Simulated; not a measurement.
`[CH3][AlH][SiH2]Cl` + `FC[SiH]1CC1` → `Cl[SiH2][SiH]1CC1` + `[CH3][AlH][CH2]F`  (redistribution)

Gas-phase electronic energies from the program, PBE0-D4/def2-TZVP geometries. CCSD(T)/CBS adds triple-zeta CCSD(T) − MP2 to the extrapolated MP2 energy (def2 sets, frozen cores). DFT in def2-TZVPP. One conformer a species, not always the lowest.

`[CH3][AlH][SiH2]Cl`:

```xyz
10

C    -0.943    1.466    0.755
Al    0.403    0.734   -0.447
Si    0.768   -1.703   -0.568
Cl   -0.509   -2.655    0.771
H    -1.440    0.697    1.349
H    -1.708    2.007    0.188
H    -0.495    2.194    1.440
H     1.289    1.678   -1.373
H     0.485   -2.290   -1.909
H     2.150   -2.129   -0.207
```

`FC[SiH]1CC1`:

```xyz
12

F    -1.419   -0.729   -2.314
C    -1.511   -0.197   -1.031
Si   -0.052   -0.719    0.041
C     0.542    0.485    1.310
C     1.459    0.336    0.075
H    -2.464   -0.523   -0.602
H    -1.536    0.895   -1.111
H     0.058   -2.171    0.299
H     0.039    1.440    1.422
H     0.938    0.114    2.249
H     1.520    1.195   -0.586
H     2.426   -0.125    0.249
```

`Cl[SiH2][SiH]1CC1`:

Z-matrix (Å, degrees):
```
Si
Si 1 2.316
Cl 1 2.066 2 105.8
H 1 1.485 2 113.4 3 -117.9
H 1 1.485 2 113.4 3 117.9
C 2 1.860 1 116.9 3 -27.3
C 2 1.860 1 116.9 3 27.5
H 2 1.482 1 119.1 3 -179.9
H 6 1.085 2 118.6 1 -5.0
H 6 1.085 2 118.1 1 -148.2
H 7 1.085 2 118.1 1 148.2
H 7 1.085 2 118.6 1 5.0
```

`[CH3][AlH][CH2]F`:

Cartesian coordinates in Å:
```
C -0.539 -1.619 -0.295
Al -0.196 0.265 -0.673
C 0.650 1.381 0.733
F 0.835 2.707 0.329
H -0.028 -2.259 -1.022
H -0.222 -1.929 0.703
H -1.607 -1.844 -0.391
H -0.576 0.918 -2.068
H 1.632 0.985 1.030
H 0.052 1.396 1.655
```

```json
{"level": "PBE", "ΔE (kJ/mol)": "-2.6"}
{"level": "HF/def2-TZVPP", "ΔE (kJ/mol)": "5.1"}
{"level": "HF/CBS(def2)", "ΔE (kJ/mol)": "5.0"}
{"level": "CCSD/CBS(def2)", "ΔE (kJ/mol)": "-3.0"}
```

(1) What does CCSD(T)/CBS give? (Best estimate.)

Largest T1 diagnostic among the species: 0.011.

Answers

(1) The program gave: -5.1 kJ/mol. The listed levels differ from it by 2.5, 10.2, 10.1, 2.1 kJ/mol.

In def2-TZVPP, CCSD(T) changes the Hartree–Fock value by −8.8 kJ/mol (the triples alone add −2.1 kJ/mol) and MP2 changes it by −12.9 kJ/mol. The D4 term adds −3.6 kJ/mol with B3LYP and −2.0 kJ/mol with PBE0; it sums over pairs of atoms, weighted by their polarisabilities, and B3LYP, whose exchange is more repulsive, gets the larger term.

B3LYP here is the variant with VWN-RPA as its local correlation; programs differ in this.

CCSD(T)/CBS has its own doubt, a few kJ/mol and more with outer-core shells, so smaller differences from it don't rank the levels.

Wall times of runs on species here (10 to 12 atoms): PBE0-D4/def2-TZVPP single point (4 runs), 2.2 to 9.6 s each on 2 to 4 threads; PBE0-D4/def2-TZVP relaxation (4 runs), 19 s to 7.7 min each on 2 to 4 threads; CCSD(T)/def2-TZVPP single point (4 runs), 53 s to 9.3 min each on 2 to 4 threads; PBE0-D4/def2-TZVP vibrational analysis (2 runs), 2.3 to 5.8 min each on 2 threads. They ran on various AMD EPYC, Arm Neoverse and Intel Xeon processors. The hosts were shared, so the times are rough. The program was a development build.
